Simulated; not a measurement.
All-electron atom: the ytterbium ion Yb2+ in [Xe] 4f14 (the NIST ground configuration).

Method: scalar-relativistic Kohn-Sham, OLYP, spin-polarised, spherical densities, point nucleus; computed with a radial shooting solver on a logarithmic mesh with Libxc functionals.

Energy parts (hartree):
part                       energy
total                 -14064.2739
kinetic                15328.5979
electron-nucleus      -34586.0849
Hartree                 5491.0765
exchange-correlation    -297.8635

Orbitals (lengths in bohr, moments of r in powers of bohr; <r^-3> diverges for s and p1/2):
orbital,occ.,eigenvalue (hartree),<r^2>,<r^-3>,<r^4>
1s,2,-2251.067,0.0005299,-,7.554e-07
2s,2,-382.0499,0.008208,-,0.0001161
2p,6,-336.7946,0.006713,15970,0.00008914
3s,2,-86.55114,0.05366,-,0.004338
3p,6,-72.91109,0.05417,3487,0.004606
3d,10,-56.33500,0.04504,458.7,0.003586
4s,2,-17.45534,0.2687,-,0.1051
4p,6,-12.97814,0.3056,791.4,0.1400
4d,10,-7.09210,0.3640,87.61,0.2171
4f,14,-0.65830,0.8260,12.42,2.369
5s,2,-2.56740,1.636,-,4.014
5p,6,-1.55054,2.348,96.36,8.753

The highest occupied level is 4f at -17.913 eV. Summed over all electrons, <r^2> = 35.87 bohr^2, which gives a Langevin (diamagnetic) susceptibility term of -28.4 x 10^-6 cm^3/mol.

The run behind this needed 0.31 s on one thread (processor not recorded).
